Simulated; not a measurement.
System: Si₂H₃, charge 1, singlet. A triplet may lie lower; no result for it is given here. Si2H3+ (parent SMILES [SiH3][Si], singlet).
B3LYP-D3(BJ)/def2-TZVP minimum from the program:
```
Si
H 1 1.4807
H 1 1.4807 2 113.90
H 1 1.4807 2 113.90 3 -132.93
Si 1 2.4099 2 104.57 4 -113.54
```
Charge +1, spin multiplicity 1.

Total energies in aug-cc-pV(D+d)Z, 10 correlated electrons, 10 frozen orbitals. Open shells are spin-unrestricted; no spin-orbit coupling. Cores are frozen in correlated methods. No relativity. The restricted determinant of H3Si2+ (parent SMILES [Si][SiH3], singlet) is unstable towards broken spin symmetry in at least one set run. The spin of H3Si2+ (parent SMILES [Si][SiH3], singlet) was assumed. UCCSD(T) starts from a broken-symmetry determinant (⟨S²⟩ = 0.44), whose Hartree–Fock energy of -579.27549 Eh lies below the restricted one. All other rows use the restricted determinant.

```tsv
method	program	energy (Eh)	minus CCSDT(Q) (mEh)
HF	unnamed code	-579.27183	214.14
MP2	unnamed code	-579.43177	54.20
CCSD	unnamed code	-579.47866	7.31
CCSD(T)	unnamed code	-579.48433	1.63
UCCSD(T)	unnamed code	-579.48424	1.73
CCSDT(Q)	unnamed code	-579.48597	0.00
```

Rough core times of the program's runs on a shared machine: CCSD(T) under 20 s, UCCSD(T) 60 s, CCSDT(Q) 90 s.
